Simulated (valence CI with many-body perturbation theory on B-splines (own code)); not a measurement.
# Hyperfine factors and g values of Og³⁷⁺

Method: relativistic CI+MBPT: three valence electrons over a frozen Dirac-Fock core [Xe] 4f14 5d10, radial functions for each j: 7 s, 7 p, 7 d, 7 f, 4 g, 2 h, with the one-electron correlation potential Σ1, the two-electron term Σ2, the three-electron term Σ3, Breit, model QED; selected CI, second order for the rest, scaled by the run's own slope (own B-spline code, finite nucleus).

No measured spectrum was set against this ion. As an estimate, large intervals hold to a few tenths of a per cent, small ones and those within an open d or f shell to about a per cent. Excitations out of the core, of the other parity, are not computed and may begin above about 184 eV (a cautious bound); beyond it only levels of the ground parity were kept, without lifetimes. The start configuration was taken from a lighter ion of the sequence.

A/g_I is the dipole constant over the nuclear g factor μ/I (μ in nuclear magnetons, uniformly magnetised nucleus), B/Q the quadrupole constant per barn. Both hold the static response of the core; the bare values leave it out. Large factors of s and p1/2 electrons are usually good to 5 to 10 %; those of open d and f shells near neutrality can be off by tens of per cent, and small factors of p3/2, d and f electrons come from cancelling terms and can be off by a factor of two or in sign, in half-filled shells by more. B is blank for J = 1/2, where it vanishes, and for nearly pure S terms. Energies count from the lowest level.

Levels are named by their leading jj configuration (3d3/2^4 stands for four electrons in 3d with j = 3/2), which in mixed levels can hold well under half, so a name can repeat and another be missing. Letters in brackets count levels of one name in rising energy.

```
                     Level  E (eV)      g  A/g_I (MHz)  A/g_I bare  B/Q (MHz/b)  B/Q bare
           (5f5/2^3) J=9/2   0.000  0.819         8620        8330          958       812
           (5f5/2^3) J=3/2   3.769  0.810         8530        8110         -492      -443
           (5f5/2^3) J=5/2   6.350  0.809         8870        8370          645       515
(5f5/2^2 5f7/2) J=11/2 [a]  11.880  0.980         5450        6370         3630      2480
 (5f5/2^2 5f7/2) J=9/2 [a]  13.915  0.995         5150        6470        -3270     -2540
 (5f5/2^2 5f7/2) J=5/2 [a]  15.264  1.000         5070        5990        -6990     -5280
 (5f5/2^2 5f7/2) J=3/2 [a]  15.356  1.253         2.21        3340        -3970     -3240
    (5f5/2^2 5f7/2) J=13/2  15.470  1.000         5050        6370        12200      8760
 (5f5/2^2 5f7/2) J=7/2 [a]  15.601  0.985         5350        6540        -7890     -5870
 (5f5/2^2 5f7/2) J=7/2 [b]  17.271  1.071         3680        5090         3670      2320
    (5f5/2^2 5f7/2) J=15/2  17.362  1.015         4700        6280        20900     14900
 (5f5/2^2 5f7/2) J=5/2 [b]  18.282  1.089         3330        5370         7860      5970
     (5f5/2^2 5f7/2) J=1/2  18.380  0.223        20100       17500                       
 (5f5/2^2 5f7/2) J=3/2 [b]  18.394  1.048         4200        6110         2530      2120
(5f5/2^2 5f7/2) J=11/2 [b]  18.731  1.036         4290        5780         8420      5580
 (5f5/2^2 5f7/2) J=9/2 [b]  20.185  1.063         3780        5450         9220      6390
(5f5/2 5f7/2^2) J=13/2 [a]  25.401  1.055         4040        5240         7860      5540
 (5f5/2^2 5f7/2) J=7/2 [c]  25.903  1.216          728        3900        18400     13100
 (5f5/2 5f7/2^2) J=9/2 [a]  27.413  1.073         3640        5440        -5340     -3790
    (5f5/2 5f7/2^2) J=15/2  28.081  1.078         3510        5200        14800     10300
 (5f5/2 5f7/2^2) J=7/2 [a]  28.101  1.073         3650        5080        -7370     -5370
(5f5/2 5f7/2^2) J=11/2 [a]  28.134  1.100         3110        4680         1630       720
 (5f5/2 5f7/2^2) J=3/2 [a]  28.537  1.287         -504        1980        -1580      -961
 (5f5/2 5f7/2^2) J=5/2 [a]  29.836  1.174         1780        4060        -8330     -6180
 (5f5/2 5f7/2^2) J=9/2 [b]  29.854  1.107         3040        4440         5400      3770
        (5f5/2^2 6s) J=7/2  30.499  0.707      -385000     -367000         9320      7270
     (5f5/2 5f7/2^2) J=1/2  30.761  0.432        17400       14900                       
(5f5/2 5f7/2^2) J=11/2 [b]  30.983  1.083         3390        5340         2570      1760
(5f5/2 5f7/2^2) J=13/2 [b]  31.358  1.051         4070        5630        10200      7630
 (5f5/2 5f7/2^2) J=3/2 [b]  31.892  1.003         4910        6040         7170      4990
        (5f5/2^2 6s) J=9/2  31.898  0.982       389000      372000         9880      7730
    (5f5/2 5f7/2^2) J=17/2  31.927  1.055         3980        5440        27300     19800
 (5f5/2 5f7/2^2) J=5/2 [b]  32.579  0.974         5600        7010         -887      -389
        (5f5/2^2 6s) J=3/2  32.993  0.536      -697000     -666000        -4260     -3270
 (5f5/2 5f7/2^2) J=7/2 [b]  33.581  1.178         1760        2820        18600     13500
        (5f5/2^2 6s) J=5/2  33.992  1.062       696000      666000        -6250     -4800
 (5f5/2 5f7/2^2) J=9/2 [c]  35.077  1.068         3720        5680         4560      3570
 (5f5/2 5f7/2^2) J=7/2 [c]  36.373  1.049         3930        6030         5370      3940
        (5f5/2^2 6s) J=1/2  39.916  2.181      3460000     3310000                       
          (5f7/2^3) J=15/2  39.932  1.104         3110        4420        12000      8610
```

Cost: the calculation behind this needed 1.9 min of wall time on one thread of Intel Xeon at 2.3 GHz. The host was shared with other jobs, which can slow a run.
